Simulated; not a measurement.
Mg3+, configuration [He] 2s2 2p5. Method: Dirac Kohn-Sham, PBE, spin-unpolarised, spherical densities, point nucleus; open shells fill j = l - 1/2 first; computed with a radial shooting solver on a logarithmic mesh with Libxc functionals.

Normalised radial functions P(r) = r R(r) (large component), r in bohr:

r           2s1/2   2p1/2
0.006225   0.1231  0.0023
0.006908   0.1354  0.0028
0.007665   0.1487  0.0034
0.008437   0.1621  0.0041
0.009362   0.1778  0.0050
0.01031    0.1934  0.0060
0.01143    0.2115  0.0073
0.01259    0.2294  0.0087
0.01397    0.2501  0.0106
0.0155     0.2722  0.0129
0.01706    0.2937  0.0154
0.01893    0.3182  0.0187
0.02083    0.3418  0.0223
0.02312    0.3682  0.0271
0.02565    0.3954  0.0328
0.02824    0.4208  0.0390
0.03133    0.4483  0.0471
0.03449    0.4732  0.0559
0.03827    0.4992  0.0672
0.04246    0.5233  0.0807
0.04674    0.5431  0.0952
0.05186    0.5609  0.1137
0.05709    0.5730  0.1336
0.06335    0.5803  0.1585
0.06973    0.5802  0.1851
0.07737    0.5714  0.2182
0.08585    0.5520  0.2560
0.0945     0.5232  0.2955
0.1049     0.4789  0.3436
0.1154     0.4246  0.3929
0.1281     0.3504  0.4518
0.1421     0.2595  0.5161
0.1564     0.1608  0.5799
0.1736     0.0385  0.6531
0.1911    -0.0872  0.7235
0.212     -0.2351  0.8014
0.2334    -0.3793  0.8733
0.259     -0.5396  0.9491
0.2873    -0.6988  1.0202
0.3163    -0.8393  1.0790
0.3509    -0.9780  1.1324
0.3863    -1.0878  1.1694
0.4286    -1.1808  1.1934
0.4756    -1.2417  1.1983
0.5236    -1.2662  1.1846
0.5809    -1.2569  1.1492
0.6395    -1.2159  1.0982
0.7096    -1.1395  1.0245
0.7873    -1.0350  0.9343
0.8667    -0.9201  0.8397
0.9616    -0.7836  0.7293
1.059     -0.6541  0.6243
1.175     -0.5180  0.5121
1.293     -0.4025  0.4140
1.435     -0.2932  0.3174
1.592     -0.2033  0.2336
1.752     -0.1380  0.1691
1.944     -0.0856  0.1134
2.14      -0.0519  0.0746
2.375     -0.0281  0.0446

2s1/2: eigenvalue -129.02 eV, 1 radial node at r = 0.179 bohr, <r> = 0.671 bohr, 90 % of the charge inside 1.06 bohr. 2p1/2: eigenvalue -96.414 eV, 0 radial nodes, <r> = 0.640 bohr, 90 % of the charge inside 1.08 bohr.

The calculation behind this needed 0.04 s of wall time on one thread of Arm Neoverse V2. The host was shared with other jobs.
